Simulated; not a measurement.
```yaml
crystal:
  periodic: [true, true, true]
  atoms:
    - {symbol: Hg, position_ang: [-0.000008, -0.000013, -0.000003]}
    - {symbol: S, position_ang: [-1.906689, 1.224333, -0.378797]}
    - {symbol: S, position_ang: [1.906697, -1.224319, 0.378800]}
basis:
  gaussian: {orbitals: ANO-RCC-VTZP}
magnetization: {spin_polarized: true, initial_magnetization: 0}
hamiltonian: {xc: {name: PBE0}, dispersion: d3bjatm}
output: {forces: true}
```

```sh
$ dft run in.yaml --threads 4 --pin off --events-out ev --progress --plain --max-ram 3916MiB
```

Output, abridged:

```
Error: YAML parse error: error: line 2 column 3: crystal: missing field `lattice` (a structure is typed as `lattice` and `atoms`, a molecule's as `atoms` in Å alone, or read from a run's directory, `checkpoint`)
 --> <input>:2:3
  |
1 | crystal:
2 |   periodic: [true, true, true]
  |   ^ crystal: missing field `lattice` (a structure is typed as `lattice` and `atoms`, a molecule's as `atoms` in Å alone, or read from a run's directory, `checkpoint`)
3 |   atoms:
4 |     - {symbol: Hg, position_ang: [-0.000008, -0.000013, -0.000003]}
  |
```

In this input the species is marked periodic without a cell. The input was rejected before any iteration.

Cost: the run behind this (3 atoms in its input) lasted 0.05 s of wall time on 4 threads of Arm Neoverse V1. The host was shared, and the program was a development build.
